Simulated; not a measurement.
Ionisation ladder of thorium, from Th LXVII to Th LXXXVIII. Each ion is in the ground configuration listed by NIST, and IE = E(next ion) - E(this ion). All-electron calculation, scalar-relativistic Kohn-Sham, BLYP, spin-polarised, spherical densities, finite nucleus; open shells are filled with parallel spins first (spin-orbit coupling, left out, can overturn this in heavy ions); Fermi nuclear charge, rms radius 5.7848 fm. Program: a radial shooting solver on a logarithmic mesh with Libxc functionals.

\begin{tabular}{lrrrrrrrrr}
species & configuration & E (hartree) & IE, Delta-SCF (eV) & -e(HOMO) (eV) & HOMO & <r> HOMO (bohr) & IE, NIST (eV) & kind & error (eV) \\ \hline
Th LXVII & [Ar] 3d6 & -22018.8011 & 7708.1 & 7629.3 & 3d down & 0.134 & 7650 & theory & +58.1 \\
Th LXVIII & [Ar] 3d5 & -21735.5340 & 7922.8 & 7841.2 & 3d up & 0.133 & 7810 & theory & +112.8 \\
Th LXIX & [Ar] 3d4 & -21444.3778 & 8095.4 & 8013.4 & 3d up & 0.132 & 8180 & theory & -84.6 \\
Th LXX & [Ar] 3d3 & -21146.8778 & 8268.9 & 8186.4 & 3d up & 0.132 & 8350 & theory & -81.1 \\
Th LXXI & [Ar] 3d2 & -20843.0030 & 8443.0 & 8360.3 & 3d up & 0.131 & 8550 & theory & -107.0 \\
Th LXXII & [Ar] 3d1 & -20532.7291 & 8617.5 & 8534.6 & 3d up & 0.130 & 8720 & theory & -102.5 \\
Th LXXIII & [Ar] & -20216.0420 & 9470.4 & 9399.7 & 3p & 0.145 & 9220 & theory & +250.4 \\
Th LXXIV & [Ne] 3s2 3p5 & -19868.0128 & 9624.3 & 9554.1 & 3p down & 0.145 & 9370 & theory & +254.3 \\
Th LXXV & [Ne] 3s2 3p4 & -19514.3259 & 9776.0 & 9706.8 & 3p down & 0.144 & 9540 & theory & +236.0 \\
Th LXXVI & [Ne] 3s2 3p3 & -19155.0661 & 9975.6 & 9902.3 & 3p up & 0.143 & 9690 & theory & +285.6 \\
Th LXXVII & [Ne] 3s2 3p2 & -18788.4706 & 10132.9 & 10059.9 & 3p up & 0.143 & 10790 & theory & -657.1 \\
Th LXXVIII & [Ne] 3s2 3p1 & -18416.0951 & 10287.4 & 10215.9 & 3p up & 0.142 & 10970 & theory & -682.6 \\
Th LXXIX & [Ne] 3s2 & -18038.0403 & 11381.7 & 11315.1 & 3s & 0.142 & 11340 & theory & +41.7 \\
Th LXXX & [Ne] 3s1 & -17619.7722 & 11555.8 & 11487.5 & 3s up & 0.141 & 11510 & theory & +45.8 \\
Th LXXXI & [Ne] & -17195.1058 & 25014 & 24818 & 2p & 0.0539 & 24060 & theory & +954.0 \\
Th LXXXII & [He] 2s2 2p5 & -16275.8580 & 25433 & 25238 & 2p down & 0.0536 & 24480 & theory & +952.5 \\
Th LXXXIII & [He] 2s2 2p4 & -15341.2291 & 25843 & 25653 & 2p down & 0.0534 & 24940 & theory & +903.4 \\
Th LXXXIV & [He] 2s2 2p3 & -14391.5019 & 26397 & 26192 & 2p up & 0.0530 & 25360 & theory & +1036.7 \\
Th LXXXV & [He] 2s2 2p2 & -13421.4399 & 26826 & 26623 & 2p up & 0.0527 & 29410 & theory & -2583.9 \\
Th LXXXVI & [He] 2s2 2p1 & -12435.5985 & 27247 & 27048 & 2p up & 0.0525 & 29970 & theory & -2722.9 \\
Th LXXXVII & [He] 2s2 & -11434.2851 & 30774 & 30612 & 2s & 0.0572 & 30680 & theory & +93.5 \\
Th LXXXVIII & [He] 2s1 & -10303.3790 & 31213 & 31046 & 2s up & 0.0570 & 31123 & theory & +90.2 \\
\end{tabular}

Reference values: NIST Atomic Spectra Database (exp. = measured, semi-emp. = semi-empirical, theory = theoretical value adopted there). Errors are taken from the NIST values before rounding. The ionisation energy per charge of the ion left behind rises most, in proportion, at Th LXXXI ([Ne]), from 144.45 to 308.81 eV. Open shells are spherical and high-spin; term and fine-structure splittings are not resolved. Spin-orbit splitting is averaged out at the scalar-relativistic level.

Run times: 23 timed runs behind this took 0.04 to 0.14 s of wall time each (median 0.11 s), on one thread (processor not recorded).
